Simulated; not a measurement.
Results of a calculation; reference values are marked as such.
Task: Species: the bohrium ion Bh11+. Configuration: [Rn] 5f10 (the NIST ground configuration). Code: a radial shooting solver on a logarithmic mesh with Libxc functionals. Model: Dirac Kohn-Sham, BLYP, spin-unpolarised, spherical densities, finite nucleus; open shells fill j = l - 1/2 first; Fermi nuclear charge, rms radius 5.97 fm (estimated from 0.836 A^(1/3) + 0.57 fm). Some entries of the table are withheld. Estimate them.

| orbital | occ. | eigenvalue (hartree) | <r^2> (bohr^2) | <1/r> (bohr^-1) |
|---|---|---|---|---|
| 1s1/2 | 2 | -6227.312 | 0.0001652 | 166.1 |
| 2s1/2 | 2 | -1243.333 | 0.002366 | 43.79 |
| 2p1/2 | 2 | (1) | 0.001554 | 44.12 |
| 2p3/2 | 4 | (2) | 0.002704 | 27.22 |
| 3s1/2 | 2 | -333.8910 | 0.01551 | 15.53 |
| 3p1/2 | 2 | -317.2868 | 0.01364 | 15.52 |
| 3p3/2 | 4 | -243.5123 | 0.01961 | 11.02 |
| 3d3/2 | 4 | -217.4589 | 0.01443 | 10.92 |
| 3d5/2 | 6 | -204.1430 | 0.01597 | 10.19 |
| 4s1/2 | 2 | -97.80302 | 0.07001 | 6.641 |
| 4p1/2 | 2 | -89.82512 | 0.06831 | 6.552 |
| 4p3/2 | 4 | -69.18232 | 0.09286 | 5.017 |
| 4d3/2 | 4 | -56.69853 | (3) | 4.849 |
| 4d5/2 | 6 | -53.20657 | (4) | 4.588 |
| 4f5/2 | 6 | -36.78798 | 0.08383 | (5) |
| 4f7/2 | 8 | -35.78003 | 0.08702 | (6) |
| 5s1/2 | 2 | -29.28107 | 0.2748 | 3.061 |
| 5p1/2 | 2 | -25.80983 | 0.2873 | 2.957 |
| 5p3/2 | 4 | -20.05551 | 0.3863 | 2.368 |
| 5d3/2 | 4 | -14.95424 | 0.4415 | 2.169 |
| 5d5/2 | 6 | -14.10105 | 0.4766 | 2.065 |
| 6s1/2 | 2 | -9.91880 | 1.094 | 1.405 |
| 6p1/2 | 2 | -8.65207 | 1.228 | 1.313 |
| 5f5/2 | 6 | -8.12888 | 0.6608 | 1.710 |
| 5f7/2 | 4 | -7.95291 | 0.6859 | 1.673 |
| 6p3/2 | 4 | -7.28770 | 1.637 | 1.088 |

Result: 
(1) 2p1/2 eigenvalue (hartree): -1208.814
(2) 2p3/2 eigenvalue (hartree): -900.4292
(3) 4d3/2 <r^2> (bohr^2): 0.08894
(4) 4d5/2 <r^2> (bohr^2): 0.09610
(5) 4f5/2 <1/r> (bohr^-1): 4.367
(6) 4f7/2 <1/r> (bohr^-1): 4.269

Time and hardware: the calculation behind this took 0.19 s of wall time on one thread (processor not recorded).
